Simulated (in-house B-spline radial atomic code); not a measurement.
Mc⁴⁺. Computed with a B-spline radial atomic code. Model: all-electron spherical atom, spin shells full or empty, radial basis limit, no spin-orbit coupling, Breit or QED, empty-state partial waves extrapolated as (l+1/2)^-4, RPA, G0W0 and static COHSEX of the highest shell as one setting changes (uncorrelated shells keep exact exchange).

Configuration taken from the isoelectronic series.

In a row where one electron alone is correlated, RPA and GW hold only self-correlation.

Without the two-electron picture change, core correlation of heavy ions comes too large.

Given: element Mc; charge 4; filled core Rn; hamiltonian one-electron scalar X2C; mean-field start PBE; highest l of empty states 9; nuclear rms radius 6.1036 fm; highest mean-field shell 7s up.

Shell: 5f 7 7, 6d 5 5, 7s 1 0 (electrons up and down).

```json
{"lowest nl shells left uncorrelated": "0", "RPA correlation energy (hartree)": "-11.089", "G0W0 level (eV)": "-60.242", "G0W0 minus most complete (meV)": "0", "COHSEX level (eV)": "-62.692", "linearised minus solved G0W0 (meV)": "-97.2"}
{"lowest nl shells left uncorrelated": "1", "RPA correlation energy (hartree)": "-10.592", "G0W0 level (eV)": "-60.241", "G0W0 minus most complete (meV)": "0.2", "COHSEX level (eV)": "-62.692", "linearised minus solved G0W0 (meV)": "-97.2"}
{"lowest nl shells left uncorrelated": "2", "RPA correlation energy (hartree)": "?", "G0W0 level (eV)": "?", "G0W0 minus most complete (meV)": "?", "COHSEX level (eV)": "?", "linearised minus solved G0W0 (meV)": "?"}
{"lowest nl shells left uncorrelated": "3", "RPA correlation energy (hartree)": "-9.5997", "G0W0 level (eV)": "-60.241", "G0W0 minus most complete (meV)": "0.7", "COHSEX level (eV)": "-62.691", "linearised minus solved G0W0 (meV)": "-97.2"}
{"lowest nl shells left uncorrelated": "4", "RPA correlation energy (hartree)": "-9.3844", "G0W0 level (eV)": "-60.243", "G0W0 minus most complete (meV)": "-1.7", "COHSEX level (eV)": "-62.697", "linearised minus solved G0W0 (meV)": "-97.3"}
{"lowest nl shells left uncorrelated": "5", "RPA correlation energy (hartree)": "-8.7087", "G0W0 level (eV)": "-60.242", "G0W0 minus most complete (meV)": "-0.6", "COHSEX level (eV)": "-62.697", "linearised minus solved G0W0 (meV)": "-97.3"}
{"lowest nl shells left uncorrelated": "6", "RPA correlation energy (hartree)": "-7.555", "G0W0 level (eV)": "-60.236", "G0W0 minus most complete (meV)": "5.6", "COHSEX level (eV)": "-62.686", "linearised minus solved G0W0 (meV)": "-97"}
{"lowest nl shells left uncorrelated": "7", "RPA correlation energy (hartree)": "-7.3605", "G0W0 level (eV)": "-60.244", "G0W0 minus most complete (meV)": "-2.4", "COHSEX level (eV)": "-62.706", "linearised minus solved G0W0 (meV)": "-97.4"}
{"lowest nl shells left uncorrelated": "8", "RPA correlation energy (hartree)": "-6.762", "G0W0 level (eV)": "-60.243", "G0W0 minus most complete (meV)": "-1.5", "COHSEX level (eV)": "-62.711", "linearised minus solved G0W0 (meV)": "-97.3"}
{"lowest nl shells left uncorrelated": "9", "RPA correlation energy (hartree)": "-5.6881", "G0W0 level (eV)": "-60.228", "G0W0 minus most complete (meV)": "13.1", "COHSEX level (eV)": "-62.688", "linearised minus solved G0W0 (meV)": "-96.6"}
{"lowest nl shells left uncorrelated": "10", "RPA correlation energy (hartree)": "-4.1016", "G0W0 level (eV)": "-60.178", "G0W0 minus most complete (meV)": "63.1", "COHSEX level (eV)": "-62.612", "linearised minus solved G0W0 (meV)": "-94.1"}
{"lowest nl shells left uncorrelated": "11", "RPA correlation energy (hartree)": "-3.9484", "G0W0 level (eV)": "-60.194", "G0W0 minus most complete (meV)": "47.2", "COHSEX level (eV)": "-62.652", "linearised minus solved G0W0 (meV)": "-94.9"}
{"lowest nl shells left uncorrelated": "12", "RPA correlation energy (hartree)": "?", "G0W0 level (eV)": "?", "G0W0 minus most complete (meV)": "?", "COHSEX level (eV)": "?", "linearised minus solved G0W0 (meV)": "?"}
{"lowest nl shells left uncorrelated": "13", "RPA correlation energy (hartree)": "-2.5342", "G0W0 level (eV)": "-60.174", "G0W0 minus most complete (meV)": "67.2", "COHSEX level (eV)": "-62.616", "linearised minus solved G0W0 (meV)": "-94.1"}
{"lowest nl shells left uncorrelated": "14", "RPA correlation energy (hartree)": "-2.34", "G0W0 level (eV)": "-60.231", "G0W0 minus most complete (meV)": "10.8", "COHSEX level (eV)": "-62.728", "linearised minus solved G0W0 (meV)": "-97.1"}
{"lowest nl shells left uncorrelated": "15", "RPA correlation energy (hartree)": "-0.92503", "G0W0 level (eV)": "-59.923", "G0W0 minus most complete (meV)": "318.6", "COHSEX level (eV)": "-62.199", "linearised minus solved G0W0 (meV)": "-83.5"}
{"lowest nl shells left uncorrelated": "16", "RPA correlation energy (hartree)": "-0.57793", "G0W0 level (eV)": "-59.937", "G0W0 minus most complete (meV)": "304.8", "COHSEX level (eV)": "-62.277", "linearised minus solved G0W0 (meV)": "-89.9"}
{"lowest nl shells left uncorrelated": "17", "RPA correlation energy (hartree)": "-0.01046", "G0W0 level (eV)": "-59.167", "G0W0 minus most complete (meV)": "1074.3", "COHSEX level (eV)": "-59.8", "linearised minus solved G0W0 (meV)": "2.4"}
```

(1) What follows for lowest nl shells left uncorrelated = 12?

(2) What follows for lowest nl shells left uncorrelated = 2?

## Answers

(1) RPA correlation energy -3.4427 hartree; G0W0 level -60.201 eV; G0W0 minus most complete 40.9 meV; COHSEX level -62.681 eV; linearised minus solved G0W0 -95.2 meV.

(2) RPA correlation energy -10.324 hartree; G0W0 level -60.242 eV; G0W0 minus most complete -0.4 meV; COHSEX level -62.693 eV; linearised minus solved G0W0 -97.3 meV.

Run times: 18 timed runs behind this needed 1.8 to 27 s of wall time each (median 13 s), on one thread of Arm Neoverse N1. The hosts were shared with other jobs, which can slow a run.
